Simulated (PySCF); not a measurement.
Cost against size for one kind of job: PySCF 2.14.0, PBE0-D3(BJ)/def2-SVP geometry optimisation, gas phase; work: geometry optimisation from a GFN2-xTB start shaken at random. Hardware: an Arm Neoverse V2 with one thread, no GPU, on a shared host. Other jobs ran on the host; a repeat could differ by tens of per cent or more. Peak memory is the resident size of the whole Python process, interpreter and libraries included.

```
   species (SMILES)  atoms  electrons  basis functions  SCF cycles  gradient evaluations  wall time  peak memory
     [SiH3][SiH2]Br      8         68               93          43                     8          ?            ?
  OCC([SiH3])[SiH3]     15         58              128          47                     8       44 s     0.51 GiB
ClC(Cl)[SiH2][GeH3]     11         92              130          31                     5       44 s     0.52 GiB
            CCCOBOC     18         56              153          48                     7          ?            ?
            COBCCOC     18         56              153          56                     9       74 s     0.60 GiB
          CCCOB(C)O     18         56              153          60                     9          ?            ?
            CCOBOCC     18         56              153          74                    11       87 s     0.61 GiB
 CC(C)(C)c1cn[nH]c1     21         68              186          54                     8    2.4 min     0.75 GiB
C=C[C@H]1C=NN(CC)C1     21         68              186          88                    12    3.0 min     0.85 GiB
```

Q: Estimate the withheld figures.

A: `[SiH3][SiH2]Br`: 25 s, 0.39 GiB; `CCCOBOC`: 59 s, 0.60 GiB; `CCCOB(C)O`: 74 s, 0.61 GiB.

Q: With all rows, how does the wall time grow with the number of basis functions N?

A: A straight line through log(time) against log(N) has slope 2.7 between N = 93 and 186, and the rows scatter about it by a factor of about 1.2 (standard error of the fit). This is a fit to these rows, whose iteration counts differ, not the method's formal scaling.

Q: Which species took longest, and how many times the shortest run?

A: `C=C[C@H]1C=NN(CC)C1`, at 3.0 min: about 7.2 times the shortest (25 s).
